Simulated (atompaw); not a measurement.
# A failed generation for curium

Input:

```
Cm 96
LDA-PW scalarrelativistic loggrid 2001 logderivrange -6 5 276
7 7 6 5 0 0
7 1 0
6 2 1
5 3 7
0 0 0
c
c
c
c
c
v
v
c
c
c
c
v
v
c
c
c
v
c
c
2
3.00 3.00 2.20 2.05
n
n
y
4.95
n
custom polynom vanderbiltortho sinc
bessel
1.65
1.58
2.90
3.00
3.00
3.00
PWSCFOUT
UPFDX 0.0125d0 UPFXMIN -7.d0 UPFZMESH 96.d0
END
```

```bash
atompaw < Cm.input > Cm.log
```

End of the output:

```
    4        1.95559170E+00
    5        3.75298684E+01
    6        1.28296554E+02

The overlap operator has at least one negative eigenvalue!
It might be not positive definite...
Program is stopping.
This probably means that your projectors are too similar
or that your PAW basis is incomplete.
Advice: try to change your input parameters (f.i. : reference energies).
```

Task: Why did it fail, and what change makes it run?

Result: The run stopped because the overlap operator built from these waves and projectors is not positive definite. A run that differs only in the following succeeds: wave 7s (bound): rc 1.58 bohr becomes 7s (bound): rc 3.00 bohr. This is one of several that fit.

Of two timed runs behind this (1 unconverged or failed), the shorter lasted 14 s of wall time and the longer 15 s, on one thread (processor not recorded).
